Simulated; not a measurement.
The numbers below are computed, except where a source is named.
The rhenium ion Re4+, configuration [Xe] 4f14 5d3 (the NIST ground configuration).

Code: a radial shooting solver on a logarithmic mesh with Libxc functionals. Model: scalar-relativistic Kohn-Sham, PBE, spin-unpolarised, spherical densities, point nucleus.

Energy parts (hartree):
| part | energy |
|---|---|
| total | -16688.8444 |
| kinetic | 18446.8754 |
| electron-nucleus | -41199.4573 |
| Hartree | 6392.7784 |
| exchange-correlation | -329.0409 |

Orbitals (lengths in bohr, moments of r in powers of bohr; r(max) is where P^2 peaks):
orbital  occ.  eigenvalue (hartree)   r(max)       <r^4>      <r>
1s          2             -2635.398  0.01124   5.452e-07  0.01803
2s          2             -458.2920  0.06451  0.00008161  0.07620
2p          6             -400.1073  0.05303  0.00006453  0.06834
3s          2             -107.3703   0.1819    0.002989   0.1974
3p          6             -90.21661   0.1803    0.003231   0.1979
3d         10             -70.78751   0.1469    0.002493   0.1792
4s          2             -23.71116   0.4125     0.06953   0.4405
4p          6             -18.08582   0.4330     0.09278   0.4686
4d         10             -11.03174   0.4432      0.1347   0.4999
4f         14              -3.20025   0.4168      0.3837   0.5783
5s          2              -4.75998   0.9357       2.041    1.028
5p          6              -3.33180    1.055       3.735    1.184
5d          3              -1.68475    1.344       13.78    1.597
6s          0              -1.45483    2.210       56.61    2.390
6p          0              -1.11870    2.625       109.8    2.821

The highest occupied level is 5d at -45.844 eV. Summed over all electrons, <r^2> = 32.05 bohr^2, which gives a Langevin (diamagnetic) susceptibility term of -25.4 x 10^-6 cm^3/mol. For comparison, the ionisation energy in NIST's Atomic Spectra Database is 52 eV (theoretical). In exact Kohn-Sham theory the highest level is minus the ionisation energy, but local and semilocal functionals leave it too shallow, through self-interaction and a potential that decays too fast; potentials with the right tail come closer. The density falls to 0.001 e/bohr^3 at r = 3.18 bohr.

Beside tabulated values, note that spin-unpolarised runs miss the spin-polarisation part of the exchange energy of open shells.

The run behind this needed 0.18 s of wall time on one thread (processor not recorded).
